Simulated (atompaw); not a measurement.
Logarithmic derivatives: sulfur, PAW (atompaw)

S (Z = 16), PAW, made with atompaw 4.2.0.5 (PBE, scalar-relativistic). Core [Ne], reference 3s2 3p3 (charge +1). Waves: 3s (bound): rc 1.40 bohr; 3s channel at -0.9 Ry: rc 1.40 bohr; 3p (bound): rc 1.40 bohr; 3p channel at 0.95 Ry: rc 1.40 bohr. Local part: bessel scheme, radius 1.40 bohr. Core correction: smooth core density matched at 0.75 bohr. Augmentation charge: sinc compensation charge, radius 1.20 bohr; PAW radius 1.40 bohr; waves and projectors: custom polynom2 7 10 vanderbiltortho.

The phase is arctan(r·u′/u) with u = r·R(r), unwrapped; energies in Ry, scanned from -4 to 5 Ry. A pole is an energy at which the radial function vanishes at the test radius. The pseudo phase is shifted by a multiple of π to meet the all-electron one at the reference energy, and phase errors are pseudo minus all-electron; the curves can meet again beyond the range given. Levels narrower than the energy grid can be missing from the lists of poles.

Question: For each channel, where are the poles, and over which energies does the pseudopotential scatter like the atom?

Answer:

```csv
channel,radius (bohr),reference energy (Ry),"poles, all-electron","poles, pseudo",unbroken range about the reference energy with phases within 0.05 rad,phase error 1 Ry above the reference energy (rad)
s,1.40,-2.03,none,none,the whole range,+0.000
p,1.40,-1.23,none,none,the whole range,-0.000
```

Phases in the s channel:

| E (Ry) | all-electron | pseudo |
| --- | --- | --- |
| -4.00 | 0.862 | 0.862 |
| -3.52 | 0.739 | 0.739 |
| -3.04 | 0.567 | 0.567 |
| -2.56 | 0.328 | 0.328 |
| -2.08 | 0.015 | 0.015 |
| -1.60 | -0.330 | -0.330 |
| -1.12 | -0.637 | -0.637 |
| -0.64 | -0.871 | -0.871 |
| -0.16 | -1.038 | -1.038 |
| 0.32 | -1.158 | -1.158 |
| 0.80 | -1.246 | -1.246 |
| 1.28 | -1.314 | -1.314 |
| 1.76 | -1.366 | -1.367 |
| 2.24 | -1.409 | -1.410 |
| 2.72 | -1.444 | -1.446 |
| 3.20 | -1.474 | -1.477 |
| 3.68 | -1.500 | -1.503 |
| 4.16 | -1.523 | -1.527 |
| 4.64 | -1.543 | -1.549 |

Run time: the atompaw run behind this took 1.1 s (wall time) on one thread (processor not recorded).
